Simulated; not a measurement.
Pa I, configuration [Rn] 5f2 6d1 7s1 7d1 (not the ground configuration). Calculated with a radial shooting solver on a logarithmic mesh with Libxc functionals: Dirac Kohn-Sham, PW91, spin-unpolarised, spherical densities, point nucleus; open shells fill j = l - 1/2 first.

Normalised radial functions P(r) = r R(r) (large component), r in bohr:

r            6s1/2
0.0005508   0.0428
0.0006567   0.0482
0.0007831   0.0542
0.0009338   0.0608
0.001114    0.0679
0.001328    0.0755
0.001583    0.0836
0.001888    0.0919
0.002251    0.1003
0.002685    0.1084
0.003201    0.1158
0.003848    0.1222
0.004588    0.1260
0.005471    0.1267
0.006524    0.1231
0.00778     0.1140
0.009277    0.0978
0.01106     0.0736
0.01319     0.0407
0.01573    -0.0007
0.01876    -0.0487
0.02237    -0.0995
0.02667    -0.1464
0.0318     -0.1804
0.03792    -0.1905
0.04522    -0.1663
0.05392    -0.1019
0.0643     -0.0012
0.07667     0.1179
0.09143     0.2220
0.109       0.2688
0.13        0.2221
0.1563      0.0663
0.1863     -0.1425
0.2222     -0.3214
0.2649     -0.3707
0.3159     -0.2335
0.3767      0.0562
0.4492      0.3705
0.5357      0.5433
0.6388      0.4583
0.7617      0.1189
0.9083     -0.3464
1.083      -0.7549
1.291      -0.9676
1.54       -0.9490
1.836      -0.7595
2.19       -0.5057
2.611      -0.2806
3.114      -0.1285
3.713      -0.0477
4.427      -0.0140
5.279      -0.0031
6.346      -0.0004
7.567      0.0000
9.023      0.0000
10.76      0.0000
12.83      0.0000
15.3       0.0000
18.24      0.0000
21.75      0.0000
25.94      0.0000
30.93       0.0000
36.88       0.0000

6s1/2: eigenvalue -48.578 eV, 5 radial nodes at r = 0.0157, 0.0644, 0.166, 0.365, 0.798 bohr, <r> = 1.51 bohr, 90 % of the charge inside 2.15 bohr.

Cost: the run behind this needed 0.29 s of wall time on one thread (processor not recorded).
